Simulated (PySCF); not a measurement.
## [Pr(CN)2]+ at several levels of theory

Computed with PySCF 2.14.0 (density fitting, no spin-orbit coupling) at the geometry relaxed with PBE0:

```xyz
5
[Pr(CN)2]+ (singlet in the valence; each metal's 4f electrons, 2 of them, lie in its core potential, out of spins and levels)
Pr    0.0000    0.0000   -0.6184
C     1.9395    0.0000    0.6935
N     2.9464    0.0000    1.2864
C    -1.9395    0.0000    0.6935
N    -2.9464    0.0000    1.2864
```

```csv
level,basis,state,HOMO (eV),gap (eV),charge on Pr1 (e),population of f-type functions on Pr1 (polarisation alone where 4f lies in the core),dipole about the centre of mass (D),largest force component (eV/Å)
PBE0,"Pr lcecp-1-SVP with ECP48, C def2-SVP, N def2-SVP",singlet,-13.94,5.60,1.64,0.04,8.44,0.01
B3LYP,the same,singlet,-13.64,5.00,1.58,0.04,8.34,0.22
PBE0,"Pr lcecp-1-TZVP with ECP48, C def2-TZVP, N def2-TZVP",singlet,-13.93,5.61,1.92,0.04,8.58,0.77
```

In the lcecp rows the 4f levels are missing from HOMO and gap, and the state counts the valence alone.

Charges are Mulliken's, which hang on the basis. The relaxation used the grid (50, 194), these runs (75, 302) or, all-electron (x2c bases, spin-free X2C Hamiltonian), (99, 590).

**Question.** What does M06-L with Pr lcecp-1-SVP with ECP48, C def2-SVP, N def2-SVP give here?

**Answer.** state singlet, HOMO (eV) -12.49, gap (eV) 3.82, charge on Pr1 (e) 1.73, population of f-type functions on Pr1 (polarisation alone where 4f lies in the core) 0.04, dipole about the centre of mass (D) 8.51, largest force component (eV/Å) 0.59. Time: 5.3 s on 2 threads of Intel(R) Xeon(R) Platinum 8375C CPU @ 2.90GHz (Ice Lake), with other jobs on the host, from an already converged density.

In the first row's basis the gap widens with exact exchange: 3.8 eV for M06-L (none); 5.0 to 5.6 eV for B3LYP, PBE0 (a fixed share).

An lcecp potential fixes the number of 4f electrons, so in runs with it no electron can move into or out of that shell.
